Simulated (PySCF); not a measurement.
Match each property card to its molecule.

Structures:
1. `N#CC1=NC(Cl)=CO1`
2. `N#[C][Pt-2]([C]#N)([C]#N)([C]#N)([C]#N)[C]#N`
3. `C=COC=O`
4. `[NH2][InH2]`

Card P (geometry PBE0-D3(BJ)/def2-SVP):
* Rotational constants A, B, C: 20.938, 3.185, 2.764 GHz
* Static isotropic polarisability (B3LYP/def2-SVPD): 47.5 au
* Lowest singlet excitation (TDDFT B3LYP/def2-SVPD): 5.65 eV (220 nm, f = 0.002)
* HOMO energy (B3LYP/def2-SVPD): -7.45 eV
* Dipole moment (B3LYP/def2-SVPD): 1.72 D
* 13C chemical shifts (computed TMS as zero) by class (GIAO CAM-B3LYP/pcSseg-2): 167.0 (1 C), 153.1 (1 C), 107.2 (1 C) ppm
* Vertical ionisation energy (ΔSCF B3LYP/def2-SVPD): 9.94 eV

Card Q (geometry PBE0-D3(BJ)/def2-SVP):
* Rotational constants A, B, C: 80.379, 7.906, 7.198 GHz
* Static isotropic polarisability (B3LYP/def2-SVPD): 50.3 au
* HOMO energy (B3LYP/def2-SVPD): -6.78 eV
* Lowest triplet excitation (Tamm–Dancoff) (TDA B3LYP/def2-SVPD): 3.85 eV
* Dipole moment (B3LYP/def2-SVPD): 0.37 D

Card R (geometry PBE0-D3(BJ)/def2-SVP):
- Rotational constants A, B, C: 0.658, 0.658, 0.657 GHz
- 13C chemical shifts (computed TMS as zero) by class (GIAO PBE0/pcSseg-1 (def2-TZVP on Pt)): 133.9 (6 C) ppm
- HOMO energy (PBE0/pcSseg-1 (def2-TZVP on Pt)): -2.18 eV
- Point group: Oh

Card S (geometry GFN2-xTB):
- Rotational constants A, B, C: 6.137, 0.963, 0.832 GHz
- Static isotropic polarisability (wB97X-D/def2-SVPD): 74.3 au
- HOMO energy (wB97X-D/def2-SVPD): -9.72 eV
- 13C chemical shifts (computed TMS as zero) by class (GIAO PBE0/pcSseg-1): 146.4 (1 C), 145.0 (1 C), 141.1 (1 C), 114.0 (1 C) ppm
- Core binding energies (ΔSCF SCAN, pcX-2 on the ionised atom, pcseg-1 elsewhere, spin-free X2C, 2p3/2 from a spin–orbit splitting computed afterwards within the 2p shell): Cl2p3/2 207.4, C1s 292.9, C1s 293.0, C1s 293.7, C1s 294.6, N1s 405.6, N1s 406.1, O1s 541.7, Cl1s 2830.0 eV
- Strongest line among the 8 lowest singlet transitions (TDDFT wB97X-D/def2-SVPD): S6 at 7.24 eV (171 nm, f = 0.315)

Species are written as SMILES; each is one conformer at its optimised geometry, gas phase (atoms past krypton carry core potentials, spin–orbit coupling is left out); the electronic structure was computed with PySCF and density fitting. NMR classes are plain means over equivalent atoms (diastereotopic ones count apart unless rotation or inversion swaps them), as if these changed places fast.

Q: Which card belongs to which structure?

A: P = 3, Q = 4, R = 2, S = 1. What ties each card to its structure:
- 1 (card S), C4HClN2O, monoisotopic mass 128.0 u, 8 heavy atoms: 4 C in 4 classes; core lines of C, Cl, N and O; the least shielded carbon (146.4 ppm) is an aromatic C–Cl carbon; an asymmetric top with C = 0.832 GHz; polarisability 74.3 au for 64 electrons.
- 2 (card R), [C6N6Pt]2-, monoisotopic mass 351.0 u, 13 heavy atoms: 6 C in 1 class; point group Oh; a HOMO at -2.18 eV for the only species of charge -2; a spherical top (constants that symmetry makes equal differ by optimisation noise) with C = 0.657 GHz, the lowest such constant on the cards. NMR values of atoms bound to Pt lack the spin–orbit term that these neighbours bring.
- 3 (card P), C3H4O2, monoisotopic mass 72.0 u, 5 heavy atoms: 3 C in 3 classes; the least shielded carbon (167.0 ppm) is an ester carbonyl carbon; an asymmetric top with C = 2.764 GHz; polarisability 47.5 au for 38 electrons; dipole 1.72 D.
- 4 (card Q), H4InN, monoisotopic mass 132.9 u, 2 heavy atoms: an asymmetric top with C = 7.198 GHz, the highest such constant on the cards; polarisability 50.3 au for 60 electrons; dipole 0.37 D.

Run times: 10 timed runs behind this (inputs of 6 to 13 atoms) needed 7.8 s to 8.3 min of wall time each (median 30 s), on one thread of Intel Xeon at 2.5 GHz (where recorded). For example: TDDFT B3LYP/def2-SVPD (2 runs, 6 to 9 atoms), 7.8 to 32 s each; PBE0-D3(BJ)/def2-SVP geometry optimisation (3 runs, 6 to 13 atoms), 9.8 s to 8.3 min each; CAM-B3LYP/pcSseg-2 NMR shielding (9 atoms), 25 s; PBE0/pcSseg-1 NMR shielding (9 atoms), 27 s; TDDFT wB97X-D/def2-SVPD (9 atoms), 48 s; PBE0/pcSseg-1 Pt:def2-TZVP NMR shielding (13 atoms), 3.1 min. Each time covers all that its run computed. Some hosts were shared with other jobs, which can slow a run.
